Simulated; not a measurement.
All-electron atom: Rn84+ in [He].

Method: scalar-relativistic Kohn-Sham, LB94 model potential, spin-polarised, spherical densities, finite nucleus; Fermi nuclear charge, rms radius 5.6915 fm; computed with a radial shooting solver on a logarithmic mesh with Libxc functionals.

Energy parts (eV):
| part | energy |
|---|---|
| kinetic | 286908.89 |
| electron-nucleus | -513007.05 |
| Hartree | 3476.97 |
(The LB94 potential has no energy functional, so no total or exchange-correlation energy is given.)

Orbitals (lengths in bohr, moments of r in powers of bohr; r(max) is where P^2 peaks; r(90%) holds 90 % of the orbital's charge):
orbital  occ.  eigenvalue (eV)    r(max)  <1/r>      <r^2>  r(90%)
1s          2        -111121.3  0.009106  109.6  0.0003117  0.0275

The highest occupied level is 1s at -111121 eV. Summed over all electrons, <r^2> = 0.0006234 bohr^2, which gives a Langevin (diamagnetic) susceptibility term of -0.000494 x 10^-6 cm^3/mol. The electron density at the nucleus is 3.455e+06 e/bohr^3 (large components only).

Time and hardware: the calculation behind this needed 0.05 s of wall time on one thread (processor not recorded).
